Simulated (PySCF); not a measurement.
Choosing a molecule for a target property.

All species are isolated and taken at one optimised geometry, non-relativistic unless stated; the electronic structure was computed with PySCF and density fitting.

The conformers computed, where there is a choice (atom-mapped SMILES and torsion angles):
- `[CH3:1][CH2:2][C:3]1([C:4](=[O:5])[Cl:6])[CH2:7][CH2:8]1`: C1–C2–C3–C4 71°, C2–C3–C4–O5 5°
- `[CH2:1]=[CH:2][C:3]#[C:4][C:5](=[CH2:6])[SiH2:7][F:8]`: C4–C5–Si7–F8 179°
- `[CH3:1][S:2][c:3]1[cH:4][cH:5][p:6][c:7]([Cl:8])[p:9]1`: C1–S2–C3–C4 180°
- `[O:1]=[CH:2][O:3][C:4]1=[CH:5][C:6](=[O:7])[SiH2:8]1`: O1–C2–O3–C4 0°, C2–O3–C4–C5 180°
- `[CH2:1]=[CH:2][CH2:3][C@@H:4]([CH3:5])[C:6](=[O:7])[Cl:8]`: C1–C2–C3–C4 121°, C2–C3–C4–C5 174°, C3–C4–C6–O7 -87°

The conformers of `C#CC1=CC[SiH2][C@@H]1F` aren't listed.

Question: Wanted: HOMO energy between -8.2 eV and -7.8 eV (CAM-B3LYP/def2-SVPD) and lowest singlet excitation below 6 eV (TDDFT CAM-B3LYP/def2-SVPD), at GFN2-xTB geometries. Which candidate meets both?
A. `p1ccc(SC)pc1Cl`
B. `C1C=C([C@@H](F)[SiH2]1)C#C`
C. `C=CC#CC(=C)[SiH2]F`
D. `CCC1(C(=O)Cl)CC1`
E. `CC(Cl)Cl`

Answer: C. Computed values:
```
                   species  HOMO energy  lowest singlet excitation
                  CC(Cl)Cl    -10.07 eV                    7.09 eV
          CCC1(C(=O)Cl)CC1     -9.76 eV                    5.19 eV
C1C=C([C@@H](F)[SiH2]1)C#C     -8.32 eV                    5.55 eV
        C=CC#CC(=C)[SiH2]F     -8.08 eV                    4.69 eV
            p1ccc(SC)pc1Cl     -7.56 eV                    3.60 eV
```

Question: Wanted: static isotropic polarisability between 83 au and 94 au (CAM-B3LYP/def2-SVPD) and dipole moment above 3.2 D (CAM-B3LYP/def2-SVPD), at GFN2-xTB geometries. Which candidate meets both?
A. `CC(Cl)Cl`
B. `CSC1=PC(Cl)=PC=C1`
C. `[C@H](C(=O)Cl)(CC=C)C`
D. `FC=C1C=C[SiH2]C=C1`
E. `C(C1(CC1)C(=O)Cl)C`
F. `O=COC1=CC(=O)[SiH2]1`
G. `C(C#CC(=C)[SiH2]F)=C`

Answer: E. Computed values:
```csv
species,static isotropic polarisability,dipole moment
CC(Cl)Cl,54.1 au,2.15 D
O=COC1=CC(=O)[SiH2]1,80.3 au,4.30 D
C(C1(CC1)C(=O)Cl)C,84.8 au,3.42 D
[C@H](C(=O)Cl)(CC=C)C,87.6 au,3.00 D
FC=C1C=C[SiH2]C=C1,100.1 au,1.02 D
C(C#CC(=C)[SiH2]F)=C,104.8 au,1.84 D
CSC1=PC(Cl)=PC=C1,149.3 au,2.49 D
```

Question: Wanted: lowest triplet excitation (Tamm–Dancoff) between 2.7 eV and 3 eV (TDA CAM-B3LYP/def2-SVPD) and smallest rotational constant below 2 GHz (GFN2-xTB), at GFN2-xTB geometries. Which candidate meets both?
A. `CSc1ccpc(Cl)p1`
B. `FC=C1C=C[SiH2]C=C1`
C. `C=CC#CC(=C)[SiH2]F`
D. `ClC(=O)C1(CC)CC1`
E. `CC(Cl)Cl`

Answer: B. Computed values:
| species | lowest triplet excitation (Tamm–Dancoff) | smallest rotational constant |
| --- | --- | --- |
| CSc1ccpc(Cl)p1 | 2.49 eV | 0.428 GHz |
| FC=C1C=C[SiH2]C=C1 | 2.82 eV | 0.862 GHz |
| C=CC#CC(=C)[SiH2]F | 3.10 eV | 0.599 GHz |
| ClC(=O)C1(CC)CC1 | 4.71 eV | 1.050 GHz |
| CC(Cl)Cl | 6.35 eV | 2.289 GHz |

Question: Wanted: HOMO–LUMO gap between 7.5 eV and 9.5 eV (CAM-B3LYP/def2-SVPD) and electronic spatial extent ⟨r²⟩ about the centre of nuclear charge below 1240 bohr² (CAM-B3LYP/def2-SVPD), at GFN2-xTB geometries. Which candidate meets both?
A. `[C@H](C(=O)Cl)(CC=C)C`
B. `FC=C1C=C[SiH2]C=C1`
C. `O=COC1=CC(=O)[SiH2]1`
D. `C(C#CC(=C)[SiH2]F)=C`
E. `C(C1(CC1)C(=O)Cl)C`
F. `CC(Cl)Cl`
G. `CSC1=PC(Cl)=PC=C1`

Answer: A. Computed values:
```csv
species,HOMO–LUMO gap,electronic spatial extent ⟨r²⟩ about the centre of nuclear charge
CSC1=PC(Cl)=PC=C1,6.32 eV,2377 bohr²
O=COC1=CC(=O)[SiH2]1,7.17 eV,1124 bohr²
FC=C1C=C[SiH2]C=C1,7.41 eV,1262 bohr²
C(C#CC(=C)[SiH2]F)=C,7.61 eV,1785 bohr²
[C@H](C(=O)Cl)(CC=C)C,9.07 eV,1215 bohr²
C(C1(CC1)C(=O)Cl)C,9.89 eV,1172 bohr²
CC(Cl)Cl,10.97 eV,519 bohr²
```

Time and hardware: 8 timed runs behind this (TDDFT CAM-B3LYP/def2-SVPD; inputs of 8 to 17 atoms) needed 8.2 s to 3.3 min of wall time each (median 88 s), on one thread of various Arm Neoverse and Intel Xeon processors (where recorded). Some hosts were shared with other jobs, which can slow a run.
